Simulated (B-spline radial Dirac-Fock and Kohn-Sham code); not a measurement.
**X-ray scattering factor of Bk³⁺**

System: Bk³⁺, configuration [Rn] 5f7 7p1 (not the ground configuration).

Method: Dirac-Fock densities. Computed with a radial atomic solver. f₀ is the Fourier transform of the spherical electron density, S the Waller-Hartree incoherent function, and s = sin θ/λ.

| s (Å⁻¹) | f₀ | S |
| --- | --- | --- |
| 0 | 94.000 | 0.000 |
| 0.05 | 92.907 | 1.319 |
| 0.1 | 90.058 | 4.055 |
| 0.15 | 86.233 | 7.037 |
| 0.2 | 81.944 | 10.042 |
| 0.25 | 77.468 | 12.918 |
| 0.3 | 73.038 | 15.638 |
| 0.35 | 68.847 | 18.233 |
| 0.4 | 65.003 | 20.692 |
| 0.45 | 61.530 | 22.995 |
| 0.5 | 58.401 | 25.142 |
| 0.6 | 52.976 | 29.085 |
| 0.7 | 48.385 | 32.728 |
| 0.8 | 44.416 | 36.129 |
| 0.9 | 40.952 | 39.293 |
| 1 | 37.907 | 42.233 |
| 1.1 | 35.204 | 44.943 |
| 1.2 | 32.773 | 47.409 |
| 1.4 | 28.515 | 51.602 |
| 1.6 | 24.880 | 55.007 |
| 1.8 | 21.813 | 57.937 |
| 2 | 19.314 | 60.590 |
| 2.5 | 15.245 | 66.446 |
| 3 | 13.019 | 71.284 |
| 3.5 | 11.328 | 75.031 |
| 4 | 9.734 | 77.851 |
| 5 | 7.100 | 81.797 |
| 6 | 5.573 | 84.520 |

f₀ starts at the number of electrons, 94, and has fallen to half at s ≈ 0.73 Å⁻¹. The sum of ⟨r²⟩ over the electrons is 61.72 bohr².
